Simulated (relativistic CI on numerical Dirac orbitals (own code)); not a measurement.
## Energy levels of Fl LXXXIII

Computed by Dirac-Coulomb-Breit CI, orbitals from a KLI potential per configuration, model QED (radiative potential, 1s self-energy scaled to tabulated hydrogen-like ionisation energies up to Z = 110 and extrapolated), unscaled Slater integrals (own radial code, finite nucleus).

Configuration list (outside the closed core [Ar] 3d10): 4s²4p², 4s²4p4d, 4s4p³, 4s²4d², 4s²4p4f, 4p⁴, 4s4p²4d, 4s²4f², 4s4p²4f, 4s²4d4f, 4p²4d², 4s4p4d², 4p²4f², 4p³4d, 4s4p4d4f, 4p³4f, 4s²4d5s, 4s²4p5s, 4s4p4f², 4s²4f5s, 4s²4p5p, 4p²4d4f, 4s4p4d5s, 4p³5s, 4s²4p5d, 4s4p²5s, 4s4p4f5s, 4s²4p5f, 4s²4p5g, 4s²5s², 4p²4d5s, 4s4p²5p, 4s²4p6s, 4p²4f5s, 4s4p²5d, 4s²4p6p. Levels of other configurations are missing.

```tsv
No.	Configuration	Term	J	E (eV)	%	Next component (%)	jj configuration (%)
41	4s²4p4d	¹D°	2	2623.56	44	43 ³P°	4p3/2 4d5/2 (99)
42	4s4p²4d	³G	4	2637.55	33	27 ³F	4s 4p1/2 4p3/2 4d3/2 (99)
43	4s²4p4d	³D°	3	2643.64	67	30 ¹F°	4p3/2 4d5/2 (98)
44	4s²4p4d	¹P°	1	2650.40	61	27 ³P°	4p3/2 4d5/2 (99)
45	4s4p²4d	³F	2	2650.86	60	13 ³P	4s 4p1/2 4p3/2 4d3/2 (96)
46	4s4p²4d	¹F	3	2655.73	28	24 ³G	4s 4p1/2 4p3/2 4d3/2 (99)
47	4s4p²4d	³D	1	2658.18	27	16 ¹P	4s 4p1/2 4p3/2 4d3/2 (99)
48	4s4p²4d	³D	2	2661.62	32	21 ³P	4s 4p1/2 4p3/2 4d3/2 (96)
49	4s4p²4d	³D	1	2662.61	34	24 ⁵P	4s 4p1/2 4p3/2 4d3/2 (99)
50	4s4p²4d	³F	3	2662.69	25	24 ³D	4s 4p1/2 4p3/2 4d3/2 (99)
51	4s4p²4d	³D	1	2687.50	35	27 ¹P	4s 4p1/2 4p3/2 4d3/2 (99)
52	4s4p²4d	³F	2	2689.42	29	24 ¹D	4s 4p1/2 4p3/2 4d3/2 (91)
53	4s4p²4d	³P	0	2692.14	67	16 ¹S	4s 4p1/2 4p3/2 4d3/2 (83)
54	4s²4d²	³F	2	2767.48	62	24 ¹D	4d3/2^2 (90)
55	4s²4d²	³P	0	2785.58	57	33 ¹S	4d3/2^2 (90)
56	4s4p²4d	⁵D	4	2797.28	46	34 ⁵F	4s 4p1/2 4p3/2 4d5/2 (100)
57	4s4p²4d	³G	5	2817.08	64	35 ⁵F	4s 4p1/2 4p3/2 4d5/2 (99)
58	4s4p²4d	³P	2	2817.90	35	17 ⁵P	4s 4p1/2 4p3/2 4d5/2 (98)
59	4s4p²4d	³F	3	2828.47	39	28 ⁵P	4s 4p1/2 4p3/2 4d5/2 (99)
60	4s4p²4d	³D	3	2836.34	62	13 ¹F	4s 4p1/2 4p3/2 4d5/2 (99)
61	4s4p²4d	³P	1	2838.57	32	31 ³D	4s 4p1/2 4p3/2 4d5/2 (99)
62	4s4p²4d	³F	4	2840.64	39	38 ¹G	4s 4p1/2 4p3/2 4d5/2 (97)
63	4s4p²4d	¹D	2	2843.07	33	22 ³P	4s 4p1/2 4p3/2 4d5/2 (97)
64	4s4p²4d	³D	3	2848.48	43	27 ³F	4s 4p1/2 4p3/2 4d5/2 (98)
65	4s4p²4d	³F	4	2852.39	62	22 ³G	4s 4p1/2 4p3/2 4d5/2 (95)
66	4s4p²4d	³D	1	2854.05	37	30 ¹P	4s 4p1/2 4p3/2 4d5/2 (97)
67	4s4p²4d	³S	1	2866.07	29	24 ¹P	4s 4p1/2 4p3/2 4d5/2 (97)
68	4s4p²4d	³P	0	2866.39	53	41 ¹S	4s 4p1/2 4p3/2 4d5/2 (97)
69	4s4p²4d	³D	2	2868.54	40	26 ¹D	4s 4p1/2 4p3/2 4d5/2 (95)
70	4p³4d	³D°	2	2869.17	30	27 ³F°	4p3/2 4d3/2 (91)
71	4s4p²4d	¹F	3	2870.55	46	31 ³F	4s 4p1/2 4p3/2 4d5/2 (95)
72	4s4p²4d	³P	2	2873.96	44	21 ³F	4s 4p1/2 4p3/2 4d5/2 (97)
73	4p³4d	³P°	0	2875.94	61	21 ⁵D°	4p3/2 4d3/2 (93)
74	4p³4d	³D°	1	2881.60	35	27 ³P°	4p3/2 4d3/2 (96)
75	4p³4d	³F°	3	2882.77	27	22 ¹F°	4p3/2 4d3/2 (97)
76	4s4p4d²	⁵G°	2	2925.39	51	35 ³F°	4s 4p1/2 4d3/2^2 (95)
77	4s²4d²	³F	3	2936.79	45	25 4s²4p4f ³F	4p3/2 4f5/2 (52)
78	4s²4d²	¹G	4	2939.09	37	27 4s²4p4f ³G	4p3/2 4f5/2 (49)
79	4s4p4d²	³G°	3	2943.79	26	23 ³F°	4s 4p1/2 4d3/2^2 (98)
80	4s²4p4f	³F	2	2947.46	28	20 4s²4d² ³P	4p3/2 4f5/2 (53)
81	4s²4d²	³F	3	2957.06	48	21 4s²4p4f ³F	4d3/2 4d5/2 (48)
82	4s²4d²	³P	1	2957.41	54	43 4s²4p4f ³D	4d3/2 4d5/2 (54)
83	4s²4p4f	³D	1	2959.40	56	40 4s²4d² ³P	4p3/2 4f5/2 (56)
84	4s²4d²	³P	2	2960.50	26	22 4s²4p4f ³D	4d3/2 4d5/2 (51)
85	4s4p4d²	³P°	0	2962.00	51	39 ⁵D°	4s 4p1/2 4d3/2^2 (93)
```

Energies count from the lowest computed level; ° marks odd parity. Filled j subshells are mostly left out of the jj labels.

The mean weight of the leading LS term, summed over parents, in these 45 levels is 43 %, and that of the leading jj configuration (from the same eigenvectors) 89 %, so jj coupling describes them better and the LS labels are nominal.

At this charge energies of transitions that change n are usually good to better than 1 %, and those within a shell (Δn = 0) to a few per cent.

LS names give the leading component of a level, which can be under half, so a name can repeat, a term be missing and a line seem to break the LS rules.

The calculation behind this needed 5.2 s (wall time) on one thread (processor not recorded).
